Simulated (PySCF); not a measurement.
C3H7NSi. Atoms are numbered in the order given.

```xyz
12

C     -0.7707     2.4414     0.0000
C      0.1758     1.5343     0.0000
C      1.1319     0.6243     0.0000
N      0.9493    -0.7626     0.0000
Si    -0.5989    -1.5786     0.0000
H     -1.1904     2.8439    -0.9323
H     -1.1904     2.8439     0.9323
H      2.1768     0.9589     0.0000
H      1.8042    -1.3046     0.0000
H     -1.4049    -1.2353     1.2069
H     -0.2729    -3.0322     0.0000
H     -1.4049    -1.2353    -1.2069
```

The structure is a stationary point at B3LYP-D3(BJ)/def2-SVP. The structure was generated by enumeration, and PubChem lists no compound with its InChIKey, so it may never have been made. Other conformers were not sampled.

The numbers are results of HF/def2-TZVP run with PySCF, not measurements.

ESP charges are fitted to the potential on shells at 1.4 to 2.0 van der Waals radii. Atomic charges (e):

```
atom  Löwdin  meta-Löwdin  ESP fit  Mulliken
----  ------  -----------  -------  --------
C1     -0.21        -0.25    -0.54     -0.25
C2     -0.14        -0.09     0.07     -0.16
C3     -0.23         0.00    -0.22      0.03
N4     -0.10        -0.60    -0.41     -0.54
Si5     0.28         0.79     0.31      0.44
H6      0.13         0.12     0.22      0.14
H7      0.13         0.12     0.22      0.14
H8      0.15         0.12     0.19      0.14
H9      0.18         0.24     0.32      0.25
H10    -0.06        -0.15    -0.05     -0.06
H11    -0.06        -0.15    -0.09     -0.06
H12    -0.06        -0.15    -0.05     -0.06
```

Computed Mayer and Wiberg (Löwdin basis) orders of the bonds:
```json
[
 {"bond": "C1–C2", "Mayer": "1.96", "Wiberg": "2.19"},
 {"bond": "C2–C3", "Mayer": "1.93", "Wiberg": "2.01"},
 {"bond": "C3–N4", "Mayer": "1.09", "Wiberg": "1.48"},
 {"bond": "N4–Si5", "Mayer": "1.02", "Wiberg": "1.32"},
 {"bond": "C1–H6", "Mayer": "0.95", "Wiberg": "0.88"},
 {"bond": "C1–H7", "Mayer": "0.95", "Wiberg": "0.88"},
 {"bond": "C3–H8", "Mayer": "0.94", "Wiberg": "0.83"},
 {"bond": "N4–H9", "Mayer": "0.91", "Wiberg": "0.89"},
 {"bond": "Si5–H10", "Mayer": "0.97", "Wiberg": "0.97"},
 {"bond": "Si5–H11", "Mayer": "0.97", "Wiberg": "0.96"},
 {"bond": "Si5–H12", "Mayer": "0.97", "Wiberg": "0.97"}
]
```
